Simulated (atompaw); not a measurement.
# Pseudopotential generation for Po (Z = 84): PAW (atompaw), LDA (PW92), scalar-relativistic.

polonium, PAW, made with atompaw 4.2.0.5 (LDA (PW92), scalar-relativistic). Core [Kr] 4d10 4f14, reference 5s2 5p6 5d10 6s2 6p4. Waves: 5s (bound); 6s (bound); 5p (bound); 6p (bound); 5d (bound); 5d channel at -0.5 Ry; 5f channel at 0.45 Ry. Local part: troulliermartins scheme with l = 4 at 1 Ry, radius 1.45 bohr. Core correction: smooth core density matched at 1.15 bohr. Augmentation charge: gaussian compensation charge, radius 1.30 bohr; PAW radius 1.60 bohr; waves and projectors: bloechl.

All-electron outer shells of the reference configuration (LDA (PW92), scalar-relativistic, ld1.x):

```csv
shell,level (eV),outermost node (bohr),outermost maximum (bohr)
4d,-458.76,0.18,0.38
4f,-173.48,–,0.34
5s,-172.13,0.43,0.76
5p,-106.27,0.47,0.83
5d,-33.34,0.50,0.99
6s,-17.20,0.96,1.79
6p,-5.81,1.11,2.30
```

Results:

```
Cutoffs needed                                           : 120 Ry and 160 Ry (the cutoffs (Ry, on a coarse ladder) from which the occupation-weighted sum of valence levels, in a spherical-Bessel basis at the reference potential, stays within 10 and 1 mRy of its value at 400 Ry)
Ghost test                                               : no extra level below or beside the all-electron valence levels (s, p, d, f tested) (spherical-Bessel basis up to 400 Ry, 20 bohr box)
Lowest eigenvalue of the overlap operator                : 0.33 (s channel)
Overlap eigenvalues printed by atompaw (projector basis) : 0.00161, 0.115, 0.331, 1.12, 2.67, 5.65, 6.12
Warning                                                  : the pseudo core plus compensation charge is negative at some radii, so no UPF file was written
Share of each valence orbital outside the PAW sphere     : 5s 1 %, 6s 74 %, 5p 3 %, 6p 92 %, 5d 15 %
```

Generation and tests took about 9.7 s on one core of a shared server CPU.
